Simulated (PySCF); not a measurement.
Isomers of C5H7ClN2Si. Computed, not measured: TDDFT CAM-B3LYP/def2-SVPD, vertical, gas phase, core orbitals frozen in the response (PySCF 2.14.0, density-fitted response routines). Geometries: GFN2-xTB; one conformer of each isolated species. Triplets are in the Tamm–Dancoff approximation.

Question: Rank by computed S1–T1 gap, lowest first.
A. `N#CC(C#N)[C@@H](Cl)C[SiH3]`
B. `[SiH3]n1nc(cc1Cl)C=C`
C. `C=NC[Si@H](Cl)/C=C\C#N`
D. `C=Cc1nccn1[SiH2]Cl`
E. `[SiH3]NC1=CN=C(Cl)C=C1`

Answer: A (0.82 eV), E (1.03 eV), C (1.25 eV), D (1.81 eV), B (2.22 eV).

```
                    SMILES  S1−T1 (eV)  S1 (eV)  T1 (eV)    S1 mainly    T1 mainly  f(S1)
N#CC(C#N)[C@@H](Cl)C[SiH3]        0.82     7.20     6.38    H→L (64%)  H-8→L (12%)  0.000
       [SiH3]Nc1ccc(Cl)nc1        1.03     4.57     3.54    H→L (94%)    H→L (96%)  0.054
    C=NC[Si@H](Cl)/C=C\C#N        1.25     4.79     3.54  H→L+1 (56%)  H-2→L (89%)  0.002
        C=Cc1nccn1[SiH2]Cl        1.81     4.92     3.11    H→L (97%)    H→L (88%)  0.396
    C=Cc1cc(Cl)n([SiH3])n1        2.22     5.79     3.57    H→L (86%)    H→L (86%)  0.561
```

H and L stand for HOMO and LUMO. For `N#CC(C#N)[C@@H](Cl)C[SiH3]` and `C=NC[Si@H](Cl)/C=C\C#N` the leading configurations of S1 and T1 differ. Singlets come from full response and triplets from the Tamm–Dancoff approximation.

Time and hardware: 5 timed runs behind this (TDDFT CAM-B3LYP/def2-SVPD; inputs of 16 atoms) needed 80 s to 2.7 min of wall time each (median 2.3 min), on one thread of various Arm Neoverse and Intel Xeon processors. The hosts were shared with other jobs.
